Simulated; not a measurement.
The numbers below are computed, except where a source is named.
These are the eigenvalues of the occupied orbitals of an atom or ion with whole-number occupations (eV). Level of theory: non-relativistic Kohn-Sham, PBE, spin-polarised, spherical densities, point nucleus (a radial shooting solver on a logarithmic mesh with Libxc functionals).

orbital  eigenvalue
1s        -121083.5
2s        -28062.46
2p        -27590.30

Which element is it, and in what charge state? The configuration may be excited. Open shells, if any, are filled with parallel spins first.

Answer. Z = 97, berkelium, charge +87: Bk87+ in [Ne]. The list shows which subshells hold electrons but not how many an open one holds; the 1s level, -4449.7 hartree, gives Z - s = 94.3 by -(Z - s)^2/2, which with screening narrows Z to a few neighbours, and the depths of the outer levels then fix element, charge and occupations together.

Timing: the calculation behind this took 0.07 s of wall time on one thread (processor not recorded).
